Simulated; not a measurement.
The numbers below are computed, except where a source is named.
Q: Coulomb parameter of the 4f shell of neutral erbium in the model configuration [Xe] 4f11 5d1 6s2, as a second difference U = [E(n + 0.25) + E(n - 0.25) - 2 E(n)] / (0.25)^2 with all orbitals relaxed. "Bare": the charge of the atom changes with n. "Screened": the 5d shell takes up the change at fixed total charge, which measures U(4f,4f) + U(5d,5d) - 2 U(4f,5d). Code: a radial shooting solver on a logarithmic mesh with Libxc functionals. Model: scalar-relativistic Kohn-Sham, SCAN, spin-unpolarised, spherical densities, finite nucleus; meta-GGA in the generalised Kohn-Sham scheme; Fermi nuclear charge, rms radius 5.2516 fm. Estimate both.

A: U(bare) = 14.048 eV, U(screened by 5d) = 5.517 eV, against the Slater integral F0(4f,4f) = 32.914 eV with frozen orbitals. The step up makes a negative ion, whose loosely bound charge lowers the bare value.

Run times: 5 timed runs behind this took 0.17 to 0.21 s of wall time each (median 0.19 s), on one thread (processor not recorded).
